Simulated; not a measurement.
Task: All-electron atom: the mendelevium ion Md82+ in [Ne] 3s1 3p6 3d1 4d1 (not the ground configuration). Calculated with a radial shooting solver on a logarithmic mesh with Libxc functionals: Dirac Kohn-Sham, LDA (Slater exchange, Perdew-Wang correlation), spin-unpolarised, spherical densities, finite nucleus; open shells fill j = l - 1/2 first; Fermi nuclear charge, rms radius 5.89 fm (estimated from 0.836 A^(1/3) + 0.57 fm). Some entries of the table are withheld. Estimate them.

orbital,occ.,eigenvalue (Ry),<r> (bohr)
1s1/2,2,-11270.84,(1)
2s1/2,2,-2621.096,0.04835
2p1/2,2,(2),(3)
2p3/2,4,(4),(5)
3s1/2,1,(6),0.1211
3p1/2,2,-999.9896,(7)
3p3/2,4,-877.0435,(8)
3d3/2,1,-848.0733,0.1099
3d5/2,0,-823.0706,0.1149
4d3/2,1,-462.2578,0.2302
4d5/2,0,-452.1776,0.2365

Result: 
(1) 1s1/2 <r> (bohr): 0.01182
(2) 2p1/2 eigenvalue (Ry): -2563.133
(3) 2p1/2 <r> (bohr): 0.03850
(4) 2p3/2 eigenvalue (Ry): -2104.230
(5) 2p3/2 <r> (bohr): 0.04978
(6) 3s1/2 eigenvalue (Ry): -1022.450
(7) 3p1/2 <r> (bohr): 0.1122
(8) 3p3/2 <r> (bohr): 0.1297

Cost: the run behind this took 0.09 s of wall time on one thread (processor not recorded).
